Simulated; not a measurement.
Species: the iodine ion I+. Configuration: [Kr] 4d10 5s2 5p4 (the NIST ground configuration).

Method: Dirac Kohn-Sham, PBEsol, spin-unpolarised, spherical densities, point nucleus; open shells are shared between the two j in proportion to 2j + 1; computed with a radial shooting solver on a logarithmic mesh with Libxc functionals.

Energy parts (eV):
part                       energy
total                 -193626.457
kinetic                205228.314
electron-nucleus      -470191.112
Hartree                 76187.853
exchange-correlation    -4851.513

Orbitals (lengths in bohr, moments of r in powers of bohr):
| orbital | occ. | eigenvalue (eV) | <r^2> | small-component weight |
|---|---|---|---|---|
| 1s1/2 | 2 | -32954.12 | 0.001005 | 3.81e-02 |
| 2s1/2 | 2 | -5098.174 | 0.01614 | 8.14e-03 |
| 2p1/2 | 2 | -4784.483 | 0.01193 | 8.17e-03 |
| 2p3/2 | 4 | -4485.971 | 0.01322 | 7.76e-03 |
| 3s1/2 | 2 | -1036.429 | 0.1128 | 2.41e-03 |
| 3p1/2 | 2 | -906.7247 | 0.1075 | 2.35e-03 |
| 3p3/2 | 4 | -850.5569 | 0.1156 | 2.24e-03 |
| 3d3/2 | 4 | -621.8620 | 0.09729 | 2.12e-03 |
| 3d5/2 | 6 | -610.0464 | 0.09963 | 2.09e-03 |
| 4s1/2 | 2 | -189.7283 | 0.6190 | 6.91e-04 |
| 4p1/2 | 2 | -144.4605 | 0.6809 | 6.28e-04 |
| 4p3/2 | 4 | -133.4824 | 0.7316 | 5.93e-04 |
| 4d3/2 | 4 | -60.7224 | 0.9789 | 4.50e-04 |
| 4d5/2 | 6 | -59.0032 | 1.004 | 4.40e-04 |
| 5s1/2 | 2 | -26.2841 | 4.161 | 1.22e-04 |
| 5p1/2 | 1.33333 | -16.1709 | 5.788 | 8.76e-05 |
| 5p3/2 | 2.66667 | -15.0154 | 6.286 | 8.08e-05 |

The highest occupied level is 5p3/2 at -15.015 eV. Summed over all electrons, <r^2> = 50.27 bohr^2, which gives a Langevin (diamagnetic) susceptibility term of -39.8 x 10^-6 cm^3/mol. The density falls to 0.001 e/bohr^3 at r = 4.18 bohr.

Run time: the calculation behind this needed 0.17 s (wall time) on one thread (processor not recorded).
